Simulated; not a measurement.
Program: an electronic-structure code. Geometries: PBE0-D4/def2-TZVP. ΔE: electronic, gas phase. CBS: MP2 limit from def2 TZ/QZ plus the TZ coupled-cluster correction, frozen cores. Functionals use def2-TZVPP. B3LYP here is the variant with VWN-RPA as its local correlation; programs differ in this. For Ge outer-core shells are correlated without core-valence functions, which leaves a few kJ/mol of doubt a bond. Scalar relativity is left out up to krypton. One conformer a species, not always the lowest.

Reaction (ligand exchange at a Ge–C bond): `OC[CH2][GeH3]` + `BNC=C` → `B[N]([GeH3])C=C` + ethanol

Q: Is it downhill or uphill in electronic energy at CCSD(T)/CBS, and by how much? (Best estimate.)

A: Computed: Downhill: ΔE = -16.4 kJ/mol.

Q: What do these levels give: B3LYP-D4, ωB97X-V, B2PLYP, PBE, B3LYP, MP2/def2-QZVPP? (Estimate.)

A: the program gave: B3LYP-D4 -15.3, ωB97X-V -14.4, B2PLYP -14.4, PBE -5.9, B3LYP -8.7, MP2/def2-QZVPP -19.4 kJ/mol.

Largest T1 diagnostic among the species: 0.013.

The D4 term adds −6.6 kJ/mol with B3LYP and −3.5 kJ/mol with PBE0; it sums over pairs of atoms, weighted by their polarisabilities, and B3LYP, whose exchange is more repulsive, gets the larger term. In def2-TZVPP, CCSD(T) changes the Hartree–Fock value by −4.5 kJ/mol (the triples alone add −1.7 kJ/mol) and MP2 changes it by −6.3 kJ/mol.

Wall times of runs on species here (9 to 13 atoms): PBE0-D4/def2-TZVPP single point (4 runs), 1.3 to 9 s each on 2 to 4 threads, plus one NVIDIA H100 GPU for one of the runs; PBE0-D4/def2-TZVP vibrational analysis (2 runs), 56 to 63 s each on 2 to 4 threads. They ran on various AMD EPYC and Arm Neoverse processors (where recorded). Some hosts and some GPUs were shared, so the times are rough. The program was a development build.
